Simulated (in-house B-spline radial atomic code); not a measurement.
Orbital energies and mean radii along the 74-electron series, configuration [Xe] 4f14 5d6. The effective charge is n√(-2ε), a non-relativistic measure. Computed with a radial B-spline atomic code at the basis-set limit: Dirac-Hartree-Fock, average of the configuration, finite nuclei.

```tsv
ion	Z	energy of 5d3/2 (Eh)	mean radius of 5d3/2 (bohr)	energy of 4d5/2 (Eh)	mean radius of 4d5/2 (bohr)	effective charge of 5d3/2
Os2+	76	-1.0633	1.6496	-11.788	0.49345	7.2915
Ir3+	77	?	?	?	?	?
Pt4+	78	-2.2278	1.401	-14.363	0.47225	10.554
Au5+	79	?	?	?	?	?
Hg6+	80	-3.6328	1.2415	-17.295	0.45256	13.477
Tl7+	81	-4.4163	1.1791	-18.882	0.44324	14.86
Pb8+	82	-5.251	1.1247	-20.546	0.43425	16.203
Bi9+	83	?	?	?	?	?
Po10+	84	-7.069	1.0331	-24.095	0.41723	18.8
At11+	85	-8.0504	0.99393	-25.977	0.40917	20.063
Rn12+	86	-9.079	0.95823	-27.93	0.40139	21.306
Fr13+	87	-10.154	0.92549	-29.952	0.39389	22.533
Ra14+	88	-11.276	0.89529	-32.043	0.38664	23.744
```

Question: Fill in the row of Ir3+.

Answer: energy of 5d3/2 (Eh): -1.6127; mean radius of 5d3/2 (bohr): 1.5087; energy of 4d5/2 (Eh): -13.027; mean radius of 4d5/2 (bohr): 0.48266; effective charge of 5d3/2: 8.9797.

Question: Fill in the row of Au5+.

Answer: energy of 5d3/2 (Eh): -2.9025; mean radius of 5d3/2 (bohr): 1.3141; energy of 4d5/2 (Eh): -15.788; mean radius of 4d5/2 (bohr): 0.46222; effective charge of 5d3/2: 12.047.

Question: Fill in the row of Bi9+.

Answer: energy of 5d3/2 (Eh): -6.1356; mean radius of 5d3/2 (bohr): 1.0764; energy of 4d5/2 (Eh): -22.284; mean radius of 4d5/2 (bohr): 0.42559; effective charge of 5d3/2: 17.515.

Question: How does the screening of 5d3/2 change?

Answer: Z less the effective charge goes from 68.71 at Z = 76 to 64.26 at Z = 88; as the effective charge is taken from the energy by the non-relativistic formula, relativistic binding enters this too.

Time and hardware: 13 timed runs behind this needed 1.2 to 3.2 s of wall time each (median 1.6 s), on one thread (processor not recorded).
